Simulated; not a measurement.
Program: an electronic-structure code. Geometries: PBE0-D4/def2-TZVP. ΔE: electronic, gas phase. CBS: MP2 limit from def2 TZ/QZ plus the TZ coupled-cluster correction, frozen cores. Functionals use def2-TZVPP. B3LYP here is the variant with VWN-RPA as its local correlation; programs differ in this. For Br outer-core shells are correlated without core-valence functions, which leaves a few kJ/mol of doubt a bond. Scalar relativity is left out up to krypton. Each species was taken in one conformer, which may not be the lowest.

Reaction (substitution at a C–C bond): `C[CH](C)[Zn][OH]` + `O[SiH](O)Br` → `CO[SiH](O)Br` + `C[CH2][Zn][OH]`

Task: Is it downhill or uphill in electronic energy at CCSD(T)/CBS, and by how much? (An estimate is asked.)

Result: Computed: Uphill: ΔE = +46.6 kJ/mol.

Task: What do these levels give: PBE-D4, B3LYP-D4, PBE, MP2/def2-TZVPP, HF/CBS(def2), MP2/CBS(def2)? (Estimate.)

Result: the program gave: PBE-D4 44.7, B3LYP-D4 38.5, PBE 44.0, MP2/def2-TZVPP 51.1, HF/CBS(def2) 29.5, MP2/CBS(def2) 52.3 kJ/mol.

Largest T1 diagnostic among the species: 0.015.

In def2-TZVPP, CCSD(T) changes the Hartree–Fock value by +15.1 kJ/mol (the triples alone add +1.7 kJ/mol) and MP2 by +20.8 kJ/mol.

Wall-clock times of runs on species here (7 to 13 atoms): PBE-D4/def2-TZVPP single point (4 runs), 2.6 to 4.5 s each; PBE0-D4/def2-TZVP vibrational analysis (3 runs), 2.2 to 5.4 min each. They ran on 2 to 4 threads of various AMD EPYC, Arm Neoverse and Intel Xeon processors (where recorded). Some hosts were shared with other jobs. The program was a development build.
